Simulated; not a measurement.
Results at the PBE0-D4/def2-TZVP geometry: HOMO energy (PBE0/def2-TZVPP) -7.28 eV; size of the dipole moment (PBE/def2-TZVPP) 2.37 D; LUMO energy (PBE/def2-TZVPP) -3.07 eV.

Each molecule was computed in one conformer, which needn't be the lowest.

(1) Which molecule gave them?
A. `C[C]1=[C](O)[AlH]1`
B. `O[SiH]([AlH2])CF`
C. `N=CNCS`
D. `CC(O)NC=O`

## Answers

(1) B. The others give `N=CNCS`: -6.70, 2.85, -0.69; `C[C]1=[C](O)[AlH]1`: -6.78, 1.40, -1.35; `CC(O)NC=O`: -7.52, 3.59, -0.64.

Wall-clock time of a run on species here: PBE0-D4/def2-TZVP vibrational analysis, 4.2 min. It ran on 2 threads of Arm Neoverse V1. Shared host; development build.
